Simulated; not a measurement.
# Nudged elastic band run: BClFH$_{5}$Si

Input:

```yaml
crystal:
  periodic: [false, false, false]
  atoms:
    - { symbol: B, position_ang: [-0.208236, 1.224315, -0.423325] }
    - { symbol: H, position_ang: [0.137521, 2.044386, 0.365678] }
    - { symbol: Cl, position_ang: [0.962887, 0.186586, -1.223407] }
    - { symbol: F, position_ang: [-1.468607, 1.081706, -0.715017] }
    - { symbol: Si, position_ang: [0.68886, -3.014685, 1.382375] }
    - { symbol: H, position_ang: [0.007102, -3.379918, 0.120107] }
    - { symbol: H, position_ang: [2.133249, -2.808069, 1.130969] }
    - { symbol: H, position_ang: [0.510938, -4.100903, 2.37339] }
    - { symbol: H, position_ang: [0.097788, -1.765219, 1.919029] }
basis:
  gaussian: { orbitals: def2-SVP }
hamiltonian:
  xc: hf
neb:
  order_check: false
  images: 5
  f_tol: 0.03
  max_iterations: 60
  final_atoms:
    - { symbol: B, position_ang: [-0.19828017, -0.83262279, -0.51354917] }
    - { symbol: H, position_ang: [0.89575286, 1.08820593, 2.19730691] }
    - { symbol: Cl, position_ang: [0.87942676, 0.15139565, -1.51273018] }
    - { symbol: F, position_ang: [-1.44873324, -0.45198905, -0.45735586] }
    - { symbol: Si, position_ang: [0.46519105, -2.50217345, 0.47227645] }
    - { symbol: H, position_ang: [0.4027827, -3.65428503, -0.46164509] }
    - { symbol: H, position_ang: [1.86634574, -2.31188474, 0.9124216] }
    - { symbol: H, position_ang: [-0.39415904, -2.78480792, 1.64642888] }
    - { symbol: H, position_ang: [0.39317535, 0.7663604, 2.64664545] }
  initial_path:
    images:
      - { positions_ang: [[-0.208236, 1.224315, -0.423325], [0.137521, 2.044386, 0.365678], [0.962887, 0.186586, -1.223407], [-1.468607, 1.081706, -0.715017], [0.68886, -3.014685, 1.382375], [0.007102, -3.379918, 0.120107], [2.133249, -2.808069, 1.130969], [0.510938, -4.100903, 2.37339], [0.097788, -1.765219, 1.919029]] }
      - { positions_ang: [[-0.14041117, 0.81733709, -0.27884596], [0.09220296, 1.36019937, 0.76047059], [1.17599116, 0.12901395, -1.12442034], [-1.3625918, 0.72308475, -0.69173964], [0.61784749, -2.70410585, 1.15558603], [-0.14176909, -3.2629113, 0.10352087], [2.03844865, -2.67698985, 0.86480003], [0.45083489, -3.4542552, 2.2998175], [0.13094891, -1.46317396, 1.84060992]] }
      - { positions_ang: [[-0.07258634, 0.41035917, -0.13436692], [0.04688492, 0.67601274, 1.15526317], [1.38909531, 0.0714419, -1.02543368], [-1.2565766, 0.36446351, -0.66846227], [0.54683499, -2.3935267, 0.92879707], [-0.29064017, -3.1459046, 0.08693475], [1.94364829, -2.5459107, 0.59863106], [0.39073177, -2.8076074, 2.22624499], [0.16410982, -1.16112893, 1.76219084]] }
      - { positions_ang: [[-0.00476151, 0.00338126, 0.01011211], [0.00156689, -0.00817389, 1.55005576], [1.60219947, 0.01386985, -0.92644703], [-1.15056139, 0.00584226, -0.64518491], [0.47582248, -2.08294754, 0.7020081], [-0.43951126, -3.0288979, 0.07034862], [1.84884794, -2.41483155, 0.33246209], [0.33062866, -2.16095959, 2.15267249], [0.19727073, -0.85908389, 1.68377176]] }
      - { positions_ang: [[-0.06926773, -0.27528676, -0.16444165], [0.29962888, 0.35728605, 1.76580614], [1.36127523, 0.05971179, -1.12187474], [-1.24995201, -0.14676818, -0.58257523], [0.47227867, -2.22268951, 0.62543088], [-0.1587466, -3.23736027, -0.10698262], [1.85468054, -2.38051595, 0.52578193], [0.08903276, -2.36890904, 1.98392462], [0.26257227, -0.31726913, 2.00472966]] }
      - { positions_ang: [[-0.13377395, -0.55395477, -0.33899541], [0.59769087, 0.72274599, 1.98155653], [1.120351, 0.10555372, -1.31730246], [-1.34934262, -0.29937862, -0.51996554], [0.46873486, -2.36243148, 0.54885367], [0.12201805, -3.44582265, -0.28431386], [1.86051314, -2.34620034, 0.71910177], [-0.15256314, -2.57685848, 1.81517675], [0.32787381, 0.22454564, 2.32568756]] }
      - { positions_ang: [[-0.19828017, -0.83262279, -0.51354917], [0.89575286, 1.08820593, 2.19730691], [0.87942676, 0.15139565, -1.51273018], [-1.44873324, -0.45198905, -0.45735586], [0.46519105, -2.50217345, 0.47227645], [0.4027827, -3.65428503, -0.46164509], [1.86634574, -2.31188474, 0.9124216], [-0.39415904, -2.78480792, 1.64642888], [0.39317535, 0.7663604, 2.64664545]] }
```

Command:

```bash
$ dft run input.yaml --threads 1 --pin off --max-ram 2048MiB --backend cpu --events-out ev --progress --plain --runs-dir out
```

Output, in part (warnings, iteration lines, the closing report on the highest movable image, with atoms numbered from 0):

```
NEB end point (image 0): max|allowed force component| = 2.634e-2 eV/Å (the criterion of neb.relax_end_points is 1.000e-2)
NEB end point (image 6): max|allowed force component| = 1.184e-2 eV/Å (the criterion of neb.relax_end_points is 1.000e-2)
NEB iter   1: max|band force component| = 5.674e0 eV/Å  barrier→ = 6.9176 eV  barrier← = 6.1079 eV  Δτ_max = 0.1959 Å  (246 SCF iters)
NEB iter   2: max|band force component| = 3.091e0 eV/Å  barrier→ = 5.0303 eV  barrier← = 4.2207 eV  Δτ_max = 0.2000 Å  (186 SCF iters)
NEB iter   3: max|band force component| = 2.534e0 eV/Å  barrier→ = 3.5095 eV  barrier← = 2.6999 eV  Δτ_max = 0.2000 Å  (173 SCF iters)
NEB iter   4: max|band force component| = 3.922e0 eV/Å  barrier→ = 2.7734 eV  barrier← = 1.9638 eV  Δτ_max = 0.1019 Å  (171 SCF iters)
NEB iter   5: max|band force component| = 2.624e0 eV/Å  barrier→ = 2.3187 eV  barrier← = 1.5091 eV  Δτ_max = 0.0985 Å  (163 SCF iters)
NEB iter   6: max|band force component| = 1.029e0 eV/Å  barrier→ = 1.7446 eV  barrier← = 0.9350 eV  Δτ_max = 0.1985 Å  (166 SCF iters)
NEB iter   7: max|band force component| = 7.792e-1 eV/Å  barrier→ = 1.7408 eV  barrier← = 0.9312 eV  Δτ_max = 0.1073 Å  (164 SCF iters)
NEB iter   8: max|band force component| = 2.280e0 eV/Å  barrier→ = 1.8618 eV  barrier← = 1.0522 eV  CI = image 3  Δτ_max = 0.1975 Å  (164 SCF iters)
NEB iter   9: max|band force component| = 4.053e0 eV/Å  barrier→ = 2.7686 eV  barrier← = 1.9590 eV  CI = image 3  Δτ_max = 0.1017 Å  (169 SCF iters)
NEB iter  10: max|band force component| = 2.435e0 eV/Å  barrier→ = 2.9607 eV  barrier← = 2.1511 eV  CI = image 3  Δτ_max = 0.2000 Å  (163 SCF iters)
NEB iter  11: max|band force component| = 2.260e0 eV/Å  barrier→ = 2.8601 eV  barrier← = 2.0505 eV  CI = image 3  Δτ_max = 0.0997 Å  (169 SCF iters)
NEB iter  12: max|band force component| = 1.638e0 eV/Å  barrier→ = 2.8117 eV  barrier← = 2.0021 eV  CI = image 3  Δτ_max = 0.1000 Å  (165 SCF iters)
NEB iter  13: max|band force component| = 1.998e0 eV/Å  barrier→ = 2.7983 eV  barrier← = 1.9887 eV  CI = image 3  Δτ_max = 0.0501 Å  (167 SCF iters)
NEB iter  14: max|band force component| = 7.627e-1 eV/Å  barrier→ = 2.7907 eV  barrier← = 1.9811 eV  CI = image 3  Δτ_max = 0.0994 Å  (161 SCF iters)
NEB iter  15: max|band force component| = 3.986e-1 eV/Å  barrier→ = 2.7861 eV  barrier← = 1.9765 eV  CI = image 3  Δτ_max = 0.0999 Å  (165 SCF iters)
NEB iter  16: max|band force component| = 2.318e0 eV/Å  barrier→ = 2.7827 eV  barrier← = 1.9731 eV  CI = image 3  Δτ_max = 0.0507 Å  (163 SCF iters)
NEB iter  17: max|band force component| = 6.313e-1 eV/Å  barrier→ = 2.7774 eV  barrier← = 1.9677 eV  CI = image 3  Δτ_max = 0.0998 Å  (166 SCF iters)
NEB iter  18: max|band force component| = 3.176e-1 eV/Å  barrier→ = 2.7706 eV  barrier← = 1.9609 eV  CI = image 3  Δτ_max = 0.0754 Å  (169 SCF iters)
NEB iter  19: max|band force component| = 2.051e-1 eV/Å  barrier→ = 2.7646 eV  barrier← = 1.9550 eV  CI = image 3  Δτ_max = 0.0612 Å  (170 SCF iters)
NEB iter  20: max|band force component| = 1.701e-1 eV/Å  barrier→ = 2.7586 eV  barrier← = 1.9490 eV  CI = image 3  Δτ_max = 0.1000 Å  (164 SCF iters)
NEB iter  21: max|band force component| = 7.395e-1 eV/Å  barrier→ = 2.7530 eV  barrier← = 1.9433 eV  CI = image 3  Δτ_max = 0.0501 Å  (165 SCF iters)
NEB iter  22: max|band force component| = 4.206e-1 eV/Å  barrier→ = 2.7474 eV  barrier← = 1.9378 eV  CI = image 3  Δτ_max = 0.0503 Å  (157 SCF iters)
NEB iter  23: max|band force component| = 6.105e-1 eV/Å  barrier→ = 2.7422 eV  barrier← = 1.9326 eV  CI = image 3  Δτ_max = 0.0251 Å  (160 SCF iters)
NEB iter  24: max|band force component| = 3.148e-1 eV/Å  barrier→ = 2.7393 eV  barrier← = 1.9297 eV  CI = image 3  Δτ_max = 0.0501 Å  (168 SCF iters)
NEB iter  25: max|band force component| = 1.855e-1 eV/Å  barrier→ = 2.7347 eV  barrier← = 1.9251 eV  CI = image 3  Δτ_max = 0.0500 Å  (168 SCF iters)
NEB iter  26: max|band force component| = 2.643e-1 eV/Å  barrier→ = 2.7304 eV  barrier← = 1.9208 eV  CI = image 3  Δτ_max = 0.0250 Å  (169 SCF iters)
NEB iter  27: max|band force component| = 1.157e-1 eV/Å  barrier→ = 2.7286 eV  barrier← = 1.9190 eV  CI = image 3  Δτ_max = 0.0500 Å  (168 SCF iters)
NEB iter  28: max|band force component| = 1.551e-1 eV/Å  barrier→ = 2.7263 eV  barrier← = 1.9167 eV  CI = image 3  Δτ_max = 0.0250 Å  (169 SCF iters)
NEB iter  29: max|band force component| = 2.287e-1 eV/Å  barrier→ = 2.7256 eV  barrier← = 1.9160 eV  CI = image 3  Δτ_max = 0.0125 Å  (167 SCF iters)
NEB iter  30: max|band force component| = 2.809e-1 eV/Å  barrier→ = 2.7254 eV  barrier← = 1.9158 eV  CI = image 3  Δτ_max = 0.0063 Å  (171 SCF iters)
NEB iter  31: max|band force component| = 8.857e-2 eV/Å  barrier→ = 2.7253 eV  barrier← = 1.9157 eV  CI = image 3  Δτ_max = 0.0125 Å  (159 SCF iters)
NEB iter  32: max|band force component| = 8.671e-2 eV/Å  barrier→ = 2.7253 eV  barrier← = 1.9157 eV  CI = image 3  Δτ_max = 0.0125 Å  (174 SCF iters)
NEB iter  33: max|band force component| = 7.452e-2 eV/Å  barrier→ = 2.7253 eV  barrier← = 1.9157 eV  CI = image 3  Δτ_max = 0.0125 Å  (163 SCF iters)
NEB iter  34: max|band force component| = 4.650e-2 eV/Å  barrier→ = 2.7253 eV  barrier← = 1.9157 eV  CI = image 3  Δτ_max = 0.0125 Å  (155 SCF iters)
NEB iter  35: max|band force component| = 5.202e-2 eV/Å  barrier→ = 2.7253 eV  barrier← = 1.9157 eV  CI = image 3  Δτ_max = 0.0063 Å  (162 SCF iters)
NEB iter  36: max|band force component| = 7.038e-2 eV/Å  barrier→ = 2.7253 eV  barrier← = 1.9157 eV  CI = image 3  Δτ_max = 0.0031 Å  (163 SCF iters)
NEB iter  37: max|band force component| = 4.352e-2 eV/Å  barrier→ = 2.7253 eV  barrier← = 1.9157 eV  CI = image 3  Δτ_max = 0.0063 Å  (143 SCF iters)
NEB iter  38: max|band force component| = 4.422e-2 eV/Å  barrier→ = 2.7253 eV  barrier← = 1.9157 eV  CI = image 3  Δτ_max = 0.0062 Å  (140 SCF iters)
NEB iter  39: max|band force component| = 4.555e-2 eV/Å  barrier→ = 2.7253 eV  barrier← = 1.9157 eV  CI = image 3  Δτ_max = 0.0125 Å  (143 SCF iters)
NEB iter  40: max|band force component| = 8.145e-2 eV/Å  barrier→ = 2.7253 eV  barrier← = 1.9157 eV  CI = image 3  Δτ_max = 0.0063 Å  (150 SCF iters)
NEB iter  41: max|band force component| = 4.597e-2 eV/Å  barrier→ = 2.7253 eV  barrier← = 1.9157 eV  CI = image 3  Δτ_max = 0.0125 Å  (139 SCF iters)
NEB iter  42: max|band force component| = 4.424e-2 eV/Å  barrier→ = 2.7253 eV  barrier← = 1.9157 eV  CI = image 3  Δτ_max = 0.0125 Å  (151 SCF iters)
NEB iter  43: max|band force component| = 2.173e-1 eV/Å  barrier→ = 2.7253 eV  barrier← = 1.9157 eV  CI = image 3  Δτ_max = 0.0063 Å  (151 SCF iters)
NEB iter  44: max|band force component| = 7.672e-2 eV/Å  barrier→ = 2.7253 eV  barrier← = 1.9157 eV  CI = image 3  Δτ_max = 0.0125 Å  (147 SCF iters)
NEB iter  45: max|band force component| = 4.256e-2 eV/Å  barrier→ = 2.7253 eV  barrier← = 1.9157 eV  CI = image 3  Δτ_max = 0.0063 Å  (151 SCF iters)
NEB iter  46: max|band force component| = 4.141e-2 eV/Å  barrier→ = 2.7253 eV  barrier← = 1.9157 eV  CI = image 3  Δτ_max = 0.0125 Å  (140 SCF iters)
NEB iter  47: max|band force component| = 3.408e-1 eV/Å  barrier→ = 2.7253 eV  barrier← = 1.9157 eV  CI = image 3  Δτ_max = 0.0063 Å  (139 SCF iters)
NEB iter  48: max|band force component| = 1.174e-1 eV/Å  barrier→ = 2.7253 eV  barrier← = 1.9157 eV  CI = image 3  Δτ_max = 0.0125 Å  (137 SCF iters)
NEB iter  49: max|band force component| = 3.864e-2 eV/Å  barrier→ = 2.7253 eV  barrier← = 1.9157 eV  CI = image 3  Δτ_max = 0.0250 Å  (138 SCF iters)
NEB iter  50: max|band force component| = 2.731e-1 eV/Å  barrier→ = 2.7253 eV  barrier← = 1.9157 eV  CI = image 3  Δτ_max = 0.0125 Å  (148 SCF iters)
NEB iter  51: max|band force component| = 1.311e-1 eV/Å  barrier→ = 2.7253 eV  barrier← = 1.9157 eV  CI = image 3  Δτ_max = 0.0125 Å  (138 SCF iters)
NEB iter  52: max|band force component| = 9.024e-2 eV/Å  barrier→ = 2.7253 eV  barrier← = 1.9157 eV  CI = image 3  Δτ_max = 0.0125 Å  (148 SCF iters)
NEB iter  53: max|band force component| = 2.570e-1 eV/Å  barrier→ = 2.7253 eV  barrier← = 1.9157 eV  CI = image 3  Δτ_max = 0.0063 Å  (147 SCF iters)
NEB iter  54: max|band force component| = 7.351e-2 eV/Å  barrier→ = 2.7253 eV  barrier← = 1.9157 eV  CI = image 3  Δτ_max = 0.0124 Å  (138 SCF iters)
NEB iter  55: max|band force component| = 2.653e-2 eV/Å  barrier→ = 2.7253 eV  barrier← = 1.9157 eV  CI = image 3  Δτ_max = 0.0000 Å  (356 SCF iters)
Total energy: -23813.02661487 eV, -875.1125870472 hartree
Atom 0 at     0.015076    -0.233397     0.204819 Å, force     0.000009     0.000001    -0.000020 eV/Å
Atom 1 at     0.389924     0.609011     1.157364 Å, force    -0.000001     0.000000     0.000000 eV/Å
Atom 2 at     1.091006     0.134507    -1.209170 Å, force     0.000001     0.000000     0.000006 eV/Å
Atom 3 at    -1.326638    -0.143636     0.058856 Å, force    -0.000008    -0.000001    -0.000004 eV/Å
Atom 4 at     0.496049    -2.284080     0.797672 Å, force    -0.000002     0.000000    -0.000000 eV/Å
Atom 5 at    -0.036668    -2.966739    -0.398111 Å, force    -0.000001    -0.000000     0.000001 eV/Å
Atom 6 at     1.950734    -2.504747     0.944865 Å, force     0.000001    -0.000000    -0.000002 eV/Å
Atom 7 at    -0.209106    -2.750142     2.014832 Å, force     0.000002     0.000000     0.000001 eV/Å
Atom 8 at     0.491126    -0.392579     1.358671 Å, force    -0.000001    -0.000001     0.000018 eV/Å
Dipole moment:     0.212793    -0.176571     0.533213 e Å
```

The forces met the threshold. Neighbouring images differ by up to 2.5 eV, so the band resolves the path poorly. A vibrational analysis at the climbing image gives one clearly imaginary mode, 1436i cm⁻¹: a first-order saddle point. The orbitals stay closed-shell, which can raise the energy where a bond breaks towards radicals; this wasn't checked here.

Final band (atoms are numbered from 1 in the order of the input):

| image | path coordinate (Å) | energy (eV) | B1–H2 (Å) | Si5–H9 (Å) | B1–Si5 (Å) |
| --- | --- | --- | --- | --- | --- |
| 0 | 0.00 | 0.00 | 1.19 | 1.48 | 4.69 |
| 1 | 1.35 | 0.01 | 1.19 | 1.48 | 4.07 |
| 2 | 2.71 | 0.24 | 1.19 | 1.48 | 3.21 |
| 3 | 4.06 | 2.73 | 1.33 | 1.97 | 2.19 |
| 4 | 5.02 | 1.22 | 2.16 | 2.65 | 2.04 |
| 5 | 5.97 | 0.84 | 2.82 | 3.39 | 2.05 |
| 6 | 6.92 | 0.81 | 3.50 | 3.93 | 2.05 |

The run took 5.3 min on 1 thread of Arm Neoverse V2, on a shared host, peak memory 0.16 GiB.
